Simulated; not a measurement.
Values are calculated unless marked as measured or tabulated.
The neptunium ion Np2+, 91 electrons, occupied as [Xe] 4f14 5d10 5f5 6s1.5 6p6 6f0.5 (fractional occupations, a model configuration). Code: a radial shooting solver on a logarithmic mesh with Libxc functionals. Model: scalar-relativistic Kohn-Sham, PBE, spin-polarised, spherical densities, finite nucleus; open shells are filled with parallel spins first (spin-orbit coupling, left out, can overturn this in heavy ions); Fermi nuclear charge, rms radius 5.7436 fm.

Normalised radial functions P(r) = r R(r), r in bohr:

```
   r/bohr * 6s down, o 6p up (the largest magnitude, 0.989, reaches the edge; | marks zero, & curves that meet)
 0.003406                             o  *
 0.005639                             |o  *
 0.009334                             | o*
  0.01545                             *  o
  0.02558                         *   |   o
    0.042                        *    |  o
  0.06952                           o | *
   0.1151                       o     |      *
   0.1905                       *     |   o
   0.3153                        *    |      o
   0.5178                  o          |              *
   0.8572                    *       o|
    1.419  *                          |                       o
    2.349                   *         |               o
    3.888                            *|  o
    6.385                             &
    10.57                             &
     17.5                             &
```

6s down: eigenvalue -62.000 eV, 5 radial nodes at r = 0.0151, 0.0622, 0.160, 0.352, 0.763 bohr, <r> = 1.45 bohr, 90 % of the charge inside 2.06 bohr. 6p up: eigenvalue -39.383 eV, 4 radial nodes at r = 0.0586, 0.167, 0.383, 0.869 bohr, <r> = 1.76 bohr, 90 % of the charge inside 2.53 bohr.

Time and hardware: the calculation behind this needed 0.38 s on one thread (processor not recorded).
